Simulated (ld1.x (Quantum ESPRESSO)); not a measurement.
# vanadium (V): RRKJ pseudisation with LDA (PZ), scalar-relativistic reference atom.

ld1.x (Quantum ESPRESSO) 7.5 input, shortened:

```
&input
   title='V', zed=23., rel=1, dft='PZ', iswitch=3,
   config='[Ar] 3d3.5 4s1.5 4p0'
 /
 &inputp
   pseudotype=2, tm=.false., lloc=2,
   nlcc=.true., rcore=1.65
 /
3
4S  1  0   1.50   0.00  2.20  2.20  0.0
4P  2  1   0.00   0.00  3.20  3.20  0.0
3D  3  2   3.50   0.00  2.00  2.00  0.0
 &test
   configts(1)='3d3.5 4s1.5 4p0'
 /
```

Question: Does this generation succeed?

Answer: No. ld1.x (Quantum ESPRESSO) 7.5 stopped with "compute_chi: n is too large": the Bessel-function wave could not be built (negative determinant in compute_phi), and the routine for χ then failed on it.

Run time: the calculation behind this lasted 0.08 s of wall time on one thread (processor not recorded).
